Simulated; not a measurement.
`C[O][SnH]([SH])[Cl]` and `C[O][Sn]([CH3])([SH])[Cl]` differ in one atom or group.

PBE0-D4/def2-TZVP geometries, multiplicity 1. Each molecule was computed in one conformer, which needn't be the lowest.

Elements past krypton have def2 core potentials.

| property | `C[O][SnH]([SH])[Cl]` |
| --- | --- |
| HOMO–LUMO gap (PBE0/def2-TZVPP) / eV | 6.42 |
| LUMO energy (B3LYP/def2-TZVPP) / eV | -1.82 |
| HOMO–LUMO gap (ωB97M-V/def2-TZVPP) / eV | 10.62 |
| HOMO energy (B3LYP/def2-TZVPP) / eV | -7.67 |
| HOMO–LUMO gap (B3LYP/def2-TZVPP) / eV | 5.85 |
| LUMO energy (ωB97M-V/def2-TZVPP) / eV | 0.46 |

**Question.** What does the change do to each property? (Estimate.)

**Answer.** The calculation gave: 
```tsv
property	`C[O][Sn]([CH3])([SH])[Cl]`	shift
HOMO–LUMO gap (PBE0/def2-TZVPP) / eV	6.51	0.09
LUMO energy (B3LYP/def2-TZVPP) / eV	-1.52	0.30
HOMO–LUMO gap (ωB97M-V/def2-TZVPP) / eV	10.68	0.06
HOMO energy (B3LYP/def2-TZVPP) / eV	-7.47	0.20
HOMO–LUMO gap (B3LYP/def2-TZVPP) / eV	5.95	0.10
LUMO energy (ωB97M-V/def2-TZVPP) / eV	0.71	0.25
```

With PBE0 the HOMO rises by 0.20 eV and the LUMO rises by 0.30 eV, so the gap widens by about 0.10 eV. PBE moves the HOMO by 0.19 eV and ωB97M-V by 0.20 eV.

B3LYP here is the variant with VWN-RPA as its local correlation; programs differ in this.

Positive LUMOs are unbound, so they and the gaps depend on the basis.

Wall times of runs on species here (10 to 13 atoms): PBE0-D4/def2-TZVPP single point (2 runs), 2.8 to 6 s each on 2 to 4 threads, plus one NVIDIA H100 GPU for one of the runs; PBE0-D4/def2-TZVP vibrational analysis, 2.4 min on 4 threads. The processor was AMD EPYC 7R13 (where recorded). Some hosts and some GPUs were shared, and the program was a development build.
